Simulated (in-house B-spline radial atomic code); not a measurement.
Inner levels of protactinium as electrons are removed. A shift is the extra binding of the orbital against the neutral atom ([Rn] 5f2 6d1 7s2). The density at the nucleus is averaged over the nuclear charge. Computed with a radial B-spline atomic code at the basis-set limit: Dirac-Hartree-Fock, average of the configuration, finite nuclei.

```json
{"ion": "Pa43+", "configuration": "[Kr] 4d10 4f2", "shift of 4p1/2 (eV)": "1657.88", "shift of 2p3/2 (eV)": "1861.26", "shift of 3p3/2 (eV)": "1825.23", "radius of 4p1/2 (bohr)": "0.3059", "radius of 2p3/2 (bohr)": "0.056721", "radius of 3p3/2 (bohr)": "0.15725", "Σ<r²> (bohr²)": "2.8451", "change of density at nucleus (bohr⁻³)": "-5638.02"}
{"ion": "Pa44+", "configuration": "[Kr] 4d10 4f1", "shift of 4p1/2 (eV)": "1730.85", "shift of 2p3/2 (eV)": "1950.05", "shift of 3p3/2 (eV)": "1912.46", "radius of 4p1/2 (bohr)": "0.30454", "radius of 2p3/2 (bohr)": "0.056724", "radius of 3p3/2 (bohr)": "0.15712", "Σ<r²> (bohr²)": "2.7114", "change of density at nucleus (bohr⁻³)": "-4980.81"}
{"ion": "Pa45+", "configuration": "[Kr] 4d10", "shift of 4p1/2 (eV)": "1804.65", "shift of 2p3/2 (eV)": "2040.31", "shift of 3p3/2 (eV)": "2000.97", "radius of 4p1/2 (bohr)": "0.30319", "radius of 2p3/2 (bohr)": "0.056727", "radius of 3p3/2 (bohr)": "0.15699", "Σ<r²> (bohr²)": "2.5822", "change of density at nucleus (bohr⁻³)": "-4303.51"}
{"ion": "Pa46+", "configuration": "[Kr] 4d9", "shift of 4p1/2 (eV)": "1874.16", "shift of 2p3/2 (eV)": "2135.31", "shift of 3p3/2 (eV)": "2086.49", "radius of 4p1/2 (bohr)": "0.30201", "radius of 2p3/2 (bohr)": "0.056717", "radius of 3p3/2 (bohr)": "0.15682", "Σ<r²> (bohr²)": "2.4407", "change of density at nucleus (bohr⁻³)": "-3388.28"}
{"ion": "Pa47+", "configuration": "[Kr] 4d8", "shift of 4p1/2 (eV)": "?", "shift of 2p3/2 (eV)": "?", "shift of 3p3/2 (eV)": "?", "radius of 4p1/2 (bohr)": "?", "radius of 2p3/2 (bohr)": "?", "radius of 3p3/2 (bohr)": "?", "Σ<r²> (bohr²)": "?", "change of density at nucleus (bohr⁻³)": "?"}
{"ion": "Pa48+", "configuration": "[Kr] 4d7", "shift of 4p1/2 (eV)": "2014.91", "shift of 2p3/2 (eV)": "2328.72", "shift of 3p3/2 (eV)": "2260.13", "radius of 4p1/2 (bohr)": "0.29966", "radius of 2p3/2 (bohr)": "0.056698", "radius of 3p3/2 (bohr)": "0.15648", "Σ<r²> (bohr²)": "2.1671", "change of density at nucleus (bohr⁻³)": "-1503.38"}
{"ion": "Pa49+", "configuration": "[Kr] 4d6", "shift of 4p1/2 (eV)": "?", "shift of 2p3/2 (eV)": "?", "shift of 3p3/2 (eV)": "?", "radius of 4p1/2 (bohr)": "?", "radius of 2p3/2 (bohr)": "?", "radius of 3p3/2 (bohr)": "?", "Σ<r²> (bohr²)": "?", "change of density at nucleus (bohr⁻³)": "?"}
{"ion": "Pa50+", "configuration": "[Kr] 4d5", "shift of 4p1/2 (eV)": "?", "shift of 2p3/2 (eV)": "?", "shift of 3p3/2 (eV)": "?", "radius of 4p1/2 (bohr)": "?", "radius of 2p3/2 (bohr)": "?", "radius of 3p3/2 (bohr)": "?", "Σ<r²> (bohr²)": "?", "change of density at nucleus (bohr⁻³)": "?"}
{"ion": "Pa51+", "configuration": "[Kr] 4d4", "shift of 4p1/2 (eV)": "2230.33", "shift of 2p3/2 (eV)": "2627.41", "shift of 3p3/2 (eV)": "2527.03", "radius of 4p1/2 (bohr)": "0.29616", "radius of 2p3/2 (bohr)": "0.056666", "radius of 3p3/2 (bohr)": "0.15593", "Σ<r²> (bohr²)": "1.7785", "change of density at nucleus (bohr⁻³)": "1460.17"}
{"ion": "Pa52+", "configuration": "[Kr] 4d3", "shift of 4p1/2 (eV)": "2303.28", "shift of 2p3/2 (eV)": "2729.25", "shift of 3p3/2 (eV)": "2617.71", "radius of 4p1/2 (bohr)": "0.29501", "radius of 2p3/2 (bohr)": "0.056655", "radius of 3p3/2 (bohr)": "0.15574", "Σ<r²> (bohr²)": "1.6544", "change of density at nucleus (bohr⁻³)": "2484.52"}
```

(1) Fill in the row of Pa47+.

(2) Fill in the row of Pa49+.

(3) Fill in the row of Pa50+.

Answers

(1) shift of 4p1/2 (eV): 1944.25; shift of 2p3/2 (eV): 2231.44; shift of 3p3/2 (eV): 2172.88; radius of 4p1/2 (bohr): 0.30083; radius of 2p3/2 (bohr): 0.056708; radius of 3p3/2 (bohr): 0.15665; Σ<r²> (bohr²): 2.3024; change of density at nucleus (bohr⁻³): -2454.84.

(2) shift of 4p1/2 (eV): 2086.14; shift of 2p3/2 (eV): 2427.14; shift of 3p3/2 (eV): 2348.24; radius of 4p1/2 (bohr): 0.29849; radius of 2p3/2 (bohr): 0.056687; radius of 3p3/2 (bohr): 0.1563; Σ<r²> (bohr²): 2.0348; change of density at nucleus (bohr⁻³): -533.66.

(3) shift of 4p1/2 (eV): 2157.95; shift of 2p3/2 (eV): 2526.71; shift of 3p3/2 (eV): 2437.2; radius of 4p1/2 (bohr): 0.29732; radius of 2p3/2 (bohr): 0.056677; radius of 3p3/2 (bohr): 0.15611; Σ<r²> (bohr²): 1.9052; change of density at nucleus (bohr⁻³): 454.11.

Time and hardware: 11 timed runs behind this took 0.6 to 2.4 s of wall time each (median 0.88 s), on one thread (processor not recorded).
